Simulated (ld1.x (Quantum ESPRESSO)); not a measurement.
**How hard is this francium TM potential?**

- Element: francium
- Generator: ld1.x (Quantum ESPRESSO) 7.5
- Type: norm-conserving Troullier–Martins (Kleinman–Bylander form)
- Functional: BP86
- Relativity: scalar-relativistic
- Frozen core: [Rn]
- Valence charge: 1
- Reference configuration: 6d0 7s0.5 7p0 (charge +0.5)
- Partial waves: 7s (bound): rc 3.15 bohr; 7p (bound, empty): rc 3.50 bohr; 6d (bound, empty): rc 3.95 bohr
- Local potential: all-electron potential smoothed inside 3.80 bohr (lloc = -1)
- Core correction: Bessel-smoothed model core inside 1.50 bohr

The pseudo-atom Hamiltonian at the reference potential is diagonalised in spherical Bessel functions j_l(qr) that vanish at 20 bohr, with q² up to the cutoff. All-electron valence levels (Ry): 7s -0.3031, 7p -0.1507, 6d -0.1542.

Problem. How do the lowest levels (Ry) of each channel move with the cutoff, and are there ghosts?

Solution.

```
cutoff (Ry)     s #1     s #2     s #3     p #1     p #2     d #1    f #1    f #2  Σ f·Δε (mRy)
          8  -0.4308  -0.3025  -0.0691  -1.2238  -0.1323  -0.1542  0.0053  0.1054           0.4
         10  -0.4316  -0.3025  -0.0691  -1.3240  -0.1327  -0.1542  0.0053  0.1054           0.4
         12  -0.4319  -0.3028  -0.0691  -1.4696  -0.1334  -0.1542  0.0053  0.1054           0.3
        400  -0.4334  -0.3033  -0.0692  -3.2304  -0.1506  -0.1543  0.0053  0.1054           0.0
```

Result: ghost states, extra bound levels that the all-electron valence spectrum of the same l lacks: p at -44.0 eV, s at -5.9 eV (a true bound ghost makes a file unfit for plane-wave use); 10 mRy is reached at 6 Ry and 1 mRy at 8 Ry.

The cutoffs count occupied waves only; the empty 7p level needs 21 Ry at the loose tolerance. 2 of 4 tests not solved or not reliable.

The run behind this needed 2.8 s of wall time on one thread (processor not recorded).
